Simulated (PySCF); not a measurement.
Isomers of C3H9ClSi2, one GFN2-xTB conformer each. Single-point energies are computed at PBE0/pcSseg-1 (PySCF, gas phase, no added dispersion term), electronic only.

| SMILES | GFN2-xTB relative energy (kJ/mol) |
| --- | --- |
| C/C=C(/Cl)[SiH2][SiH3] | 0.0 |
| [SiH3]/C=C/[SiH2]CCl | 42.2 |

Conformers: `[CH3:1]/[CH:2]=[C:3](/[Cl:4])[SiH2:5][SiH3:6]` with C2–C3–Si5–Si6 89°; `[SiH3:1]/[CH:2]=[CH:3]/[SiH2:4][CH2:5][Cl:6]` with C2–C3–Si4–C5 7°, C3–Si4–C5–Cl6 -68°.

Question: What does PBE0/pcSseg-1 give for the same structures?

Answer: 
```tsv
SMILES	PBE0/pcSseg-1 E (Eh)	PBE0/pcSseg-1 (kJ/mol)	GFN2-xTB (kJ/mol)	point group
C/C=C(/Cl)[SiH2][SiH3]	-1158.28941	0.0	0.0	C1
[SiH3]/C=C/[SiH2]CCl	-1158.28656	7.5	42.2	C1
```

Both levels put the same isomer lowest. As drawn, the lower has an Si–Si bond, which the higher lacks. Neighbours about 10 kJ/mol apart or less (C/C=C(/Cl)[SiH2][SiH3] and [SiH3]/C=C/[SiH2]CCl) can change places with a better method, another conformer or zero-point energy.

Question: Which frontier levels, dipoles and rotational constants go with these structures?

Answer: 
| SMILES | HOMO (eV, PBE0/pcSseg-1) | LUMO (eV) | dipole (D) | A, B, C (MHz) |
| --- | --- | --- | --- | --- |
| C/C=C(/Cl)[SiH2][SiH3] | -7.17 | -0.57 | 2.05 | 1940, 1208, 886.2 |
| [SiH3]/C=C/[SiH2]CCl | -7.94 | -0.87 | 1.72 | 2686, 825.0, 664.5 |

Timing: of two timed runs behind this (PBE0/pcSseg-1 NMR shielding; inputs of 15 atoms), the shorter needed 19 s of wall time and the longer 20 s, on one thread of Arm Neoverse V2 (where recorded). Some hosts were shared with other jobs, which can slow a run.
